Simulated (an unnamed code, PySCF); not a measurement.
C₂H₅BClN. Atoms are numbered in the order given.

```xyz
10

B     -0.0953     0.2384     0.0558
Cl     1.3071     0.1457     1.1562
C     -0.1179    -0.6663    -1.2153
C     -1.2437    -1.1247    -1.7777
H      0.8393    -0.9861    -1.6449
H     -1.2382    -1.7838    -2.6523
H     -2.2326    -0.8768    -1.3740
N     -1.1274     1.1132     0.3842
H     -1.1275     1.6705     1.2280
H     -1.9230     1.2614    -0.2221
```
Charge 0, spin multiplicity 1.

Geometry optimised at PBE0-D3(BJ)/def2-SVP. The structure was generated by enumeration, and PubChem lists no compound with its InChIKey, so it may never have been made. The values are those of a single conformer.

Vertical ionisation energy (IE) and electron affinity (EA) in eV. Rows of orbital energies are one-electron estimates. Where ΔSCF, EOM or ADC give a negative EA the extra electron is unbound and the value depends on the basis.

| level | IE | EA |
|---|---|---|
| −ε(HOMO), −ε(LUMO), M06-2X/def2-TZVP (PySCF) | 9.11 | 0.10 |
| −ε(HOMO), −ε(LUMO), PBE/def2-TZVP (PySCF) | ? | ? |
| ΔSCF, CAM-B3LYP/def2-SVPD (unnamed code), final states of multiplicity 2 and 2 | 10.12 | -0.80 |
| ΔSCF, PBE/def2-SVPD (unnamed code), final states of multiplicity 2 and 2 | 9.65 | -0.70 |

Question: Some entries are withheld; supply them. (An estimate is asked for; the answer gives what the named calculation found.)

Answer: 
- −ε(HOMO), −ε(LUMO), PBE/def2-TZVP (PySCF), IE: 6.64
- −ε(HOMO), −ε(LUMO), PBE/def2-TZVP (PySCF), EA: 1.93

Question: What vertical singlet–triplet gap does ΔSCF give with CAM-B3LYP/def2-SVPD (unnamed code) and with PBE/def2-SVPD (unnamed code)? (The exact figures need the calculation; the answer reports its results.)

Answer: 3.96 and 3.96 eV (triplet above singlet where positive).
